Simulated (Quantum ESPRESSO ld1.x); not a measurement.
Charge is removed step by step from the 4f (averaged over the sub-levels emptied) level of the francium ion Fr+, starting from [Rn]. All-electron calculation, Dirac Kohn-Sham, BLYP, spin-unpolarised, spherical densities, point nucleus. Program: ld1.x of Quantum ESPRESSO 7.5.

removed (e)  E - E(0) (eV)  eigenvalue (eV)  E minus straight line (eV)
0                    0.000          -247.91                       0.000
0.1                 24.958          -251.26                      -1.537
0.2                 50.252          -254.63                      -2.739
0.3                 75.884          -258.02                      -3.602
0.4                 101.86          -261.43                      -4.125
0.5                 128.17          -264.87                      -4.306
0.6                 154.83          -268.32                      -4.142
0.7                 181.84          -271.80                      -3.632
0.8                 209.19          -275.30                      -2.773
0.9                 236.90          -278.81                      -1.563
1                   264.95          -282.35                       0.000

Removing the whole electron costs 264.95 eV by Delta-SCF, against 247.91 eV from minus the eigenvalue at the starting occupation. Slater's transition state (half an electron removed) gives 264.87 eV. Integrating minus the eigenvalue over the occupation (Janak's theorem) gives 264.95 eV. The mean slope of the eigenvalue, de/dn, is 34.4 eV per electron.

Timing: 11 timed runs behind this took 0.84 to 0.97 s of wall time each (median 0.89 s), on one thread of Intel Xeon at 2.6 GHz. The hosts were shared, so the times are rough.
